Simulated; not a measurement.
Pm V, 57 electrons, occupied as [Xe] 4f3.

Calculated with a radial shooting solver on a logarithmic mesh with Libxc functionals: scalar-relativistic Kohn-Sham, r2SCAN, spin-unpolarised, spherical densities, finite nucleus; meta-GGA in the generalised Kohn-Sham scheme; Fermi nuclear charge, rms radius 4.962 fm.

Energy parts (eV):
total: -272607.07
kinetic: 290762.90
electron-nucleus: -659903.84
Hartree: 102720.43
exchange-correlation: -6186.55

Orbitals (lengths in bohr, moments of r in powers of bohr; <r^-3> diverges for s and p1/2; r(max) is where P^2 peaks):
orbital  occ.  eigenvalue (eV)   r(max)  <r^-3>   <1/r>
1s          2        -45140.17  0.01479       -   67.41
2s          2        -7403.813  0.08376       -   15.61
2p          6        -6613.953  0.06763    9577   14.67
3s          2        -1664.942   0.2383       -   5.711
3p          6        -1415.592   0.2336    1973   5.383
3d         10        -1073.889   0.1921   267.3   5.099
4s          2        -376.4677   0.5512       -   2.392
4p          6        -293.7810   0.5746   433.1   2.208
4d         10        -176.4445   0.5996   49.38   1.944
4f          3         -50.3711   0.6144   6.735   1.457
5s          2         -86.2739    1.258       -  0.9624
5p          6         -64.4575    1.398   69.95  0.8436
5d          0         -35.7894    1.741   5.839  0.6479
6s          0         -28.6552    2.811       -  0.4370

The highest occupied level is 4f at -50.371 eV. The electron density at the nucleus is 5.136e+05 e/bohr^3 (large components only). Summed over all electrons, <r^2> = 33.37 bohr^2, which gives a Langevin (diamagnetic) susceptibility term of -26.4 x 10^-6 cm^3/mol.

Run time: the run behind this took 0.13 s (wall time) on one thread (processor not recorded).
